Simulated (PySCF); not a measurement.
Here is a job for PySCF.
```python
from pyscf import gto, scf

mol = gto.Mole()
mol.atom = '''
    Se    0.01582055   -0.04422988    0.22981300
    Cl    1.00939335   -1.21215214   -1.01548152
    Cl    1.68214912    1.51927493    0.82176342
    Cl   -0.97626605    1.29218379   -1.10784547
    Cl   -1.81036957   -1.34240341    0.85716529
'''
mol.basis = 'sto-3g'
mol.charge = 1
mol.spin = 1
mol.verbose = 4
mol.build()

mf = scf.UHF(mol)
mf.kernel()
g = mf.nuc_grad_method()
grad = g.kernel()
```

**Question.** Give the total energy at the level PySCF with HF/STO-3G, gradient.

**Answer.** -4191.4759 Eh

**Question.** What HOMO energy does HF/STO-3G, gradient give?

**Answer.** -15.88 eV

**Question.** What <S^2> does HF/STO-3G, gradient give?

**Answer.** 0.935

**Question.** Give the Mulliken (on the basis functions themselves) charges in atom order at the level HF/STO-3G, gradient.

**Answer.** Se1 0.87, Cl2 0.04, Cl3 0.01, Cl4 0.06, Cl5 0.02

**Question.** Give the number of basis functions at the level HF/STO-3G, gradient.

**Answer.** 54

These values belong to the state on which the SCF converged, which isn't shown to be the lowest.
